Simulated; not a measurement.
The numbers below are computed, except where a source is named.
Polarisability of the mendelevium ion Md+, [Rn] 5f13 7s1, at imaginary frequency. Code: a radial shooting solver on a logarithmic mesh with Libxc functionals. Model: scalar-relativistic Kohn-Sham, LDA (Slater exchange, VWN5 correlation), spin-polarised, spherical densities, finite nucleus; open shells are filled with parallel spins first (spin-orbit coupling, left out, can overturn this in heavy ions); Fermi nuclear charge, rms radius 5.89 fm (estimated from 0.836 A^(1/3) + 0.57 fm). Response by self-consistent Sternheimer equations with the Hartree and adiabatic LDA kernel, the relativistic mass of each level held fixed and spin-orbit coupling left out.

| w (hartree) | alpha1(iw) (bohr^3) |
|---|---|
| 0.00266 | 43.29 |
| 0.0143 | 43.08 |
| 0.0360 | 41.94 |
| 0.0697 | 38.70 |
| 0.118 | 32.67 |
| 0.186 | 24.99 |
| 0.280 | 17.88 |
| 0.413 | 12.57 |
| 0.605 | 8.935 |
| 0.892 | 6.355 |
| 1.35 | 4.330 |
| 2.12 | 2.672 |
| 3.59 | 1.396 |
| 6.94 | 0.5451 |
| 17.5 | 0.1221 |

Static values: alpha1 = 43.30 bohr^3 (6.416 angstrom^3; uncoupled 69.86). C6 = 363.0, triple-dipole C9 = 10260 atomic units. One-pole (London) frequency 4 C6 / (3 alpha1^2) = 0.258 hartree, against 0.378 for minus the highest occupied eigenvalue.

Cost: the calculation behind this took 2.2 s of wall time on one thread (processor not recorded).
